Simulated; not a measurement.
Computed with an electronic-structure code on PBE0-D4/def2-TZVP structures; ΔE is electronic, products minus reactants. CCSD(T)/CBS adds triple-zeta CCSD(T) − MP2 to the extrapolated MP2 energy (def2 sets, frozen cores). Functionals use def2-TZVPP. B3LYP here is the variant with VWN-RPA as its local correlation; programs differ in this. def2 core potentials past Kr. For Sn outer-core shells are correlated without core-valence functions, which leaves a few kJ/mol of doubt a bond. One conformer a species, not always the lowest.

`CCOC(=O)CC` + `C[O][Sn]([OH])([O]C)[O]C` → `C[O][Sn]([O]C)([O]C)[O]C` + `CCC(=O)OC`  (substitution at a C–C bond)

Task: Is it downhill or uphill in electronic energy at CCSD(T)/CBS, and by how much? (An estimate is asked.)

Result: Computed: Uphill: ΔE = +17.6 kcal/mol.

Task: What do these levels give: PBE-D4, ωB97X-V, B3LYP, CCSD(T)/def2-TZVPP, HF/CBS(def2), CCSD/CBS(def2)? (An estimate is asked.)

Result: The calculation gave: PBE-D4 16.4, ωB97X-V 16.5, B3LYP 15.9, CCSD(T)/def2-TZVPP 17.1, HF/CBS(def2) 15.3, CCSD/CBS(def2) 17.5 kcal/mol.

Largest T1 diagnostic among the species: 0.014.

From PBE to PBE0 (25 % exact exchange), in def2-TZVPP and without D4, ΔE moves by +0.7 kcal/mol. In def2-TZVPP, CCSD(T) changes the Hartree–Fock value by +1.6 kcal/mol (the triples alone add +0.1 kcal/mol) and MP2 changes it by +2.7 kcal/mol.

Wall-clock times of runs on species here (14 to 21 atoms): PBE-D4/def2-TZVPP single point (4 runs), 2.8 to 8.5 s each on 2 to 4 threads, plus one NVIDIA H100 GPU for 3 of the runs; PBE0-D4/def2-TZVP vibrational analysis, 2.1 min on one NVIDIA H100 GPU, with 2 threads. The processor was AMD EPYC 7R13 (where recorded). Some hosts and some GPUs were shared, so the times are rough. The program was a development build.
